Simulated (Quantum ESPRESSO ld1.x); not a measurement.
All-electron atom: Cf71+ in [Ar] 3d9. All-electron calculation, scalar-relativistic Kohn-Sham, revPBE, spin-unpolarised, spherical densities, point nucleus. Program: ld1.x of Quantum ESPRESSO 7.5.

Normalised radial functions P(r) = r R(r), r in bohr:

r,2p,3s,3d
0.001086,0.0573,0.7403,0.0002
0.001348,0.0805,0.8317,0.0003
0.001673,0.1129,0.9260,0.0006
0.002077,0.1581,1.0193,0.0010
0.002557,0.2181,1.1024,0.0018
0.003173,0.3037,1.1732,0.0031
0.003938,0.4211,1.2164,0.0054
0.004888,0.5802,1.2164,0.0095
0.006067,0.7929,1.1542,0.0165
0.007529,1.0716,1.0087,0.0287
0.009345,1.4277,0.7596,0.0496
0.01151,1.8494,0.4095,0.0830
0.01428,2.3644,-0.0664,0.1400
0.01772,2.9344,-0.6263,0.2318
0.02199,3.5084,-1.1990,0.3754
0.0273,4.0033,-1.6639,0.5908
0.03388,4.3098,-1.8606,0.8975
0.04205,4.3166,-1.6265,1.3046
0.05177,3.9745,-0.9080,1.7771
0.06425,3.2762,0.2837,2.2959
0.07974,2.3609,1.6479,2.7368
0.09897,1.4421,2.7372,2.9574
0.1228,0.7186,3.1405,2.8343
0.1524,0.2787,2.7449,2.3454
0.1892,0.0793,1.8407,1.6201
0.2329,0.0165,0.9517,0.9192
0.2891,0.0020,0.3444,0.3897
0.3588,0.0001,0.0831,0.1173
0.4453,0.0000,0.0122,0.0230

2p: eigenvalue -26002 eV, 0 radial nodes, <r> = 0.0492 bohr, 90 % of the charge inside 0.0805 bohr. 3s: eigenvalue -11321.1 eV, 2 radial nodes at r = 0.0139, 0.0613 bohr, <r> = 0.131 bohr, 90 % of the charge inside 0.192 bohr. 3d: eigenvalue -8938.3 eV, 0 radial nodes, <r> = 0.123 bohr, 90 % of the charge inside 0.188 bohr.

Cost: the calculation behind this needed 1 s of wall time on one thread of Intel Xeon at 2.6 GHz. The host was shared, so the time is rough.
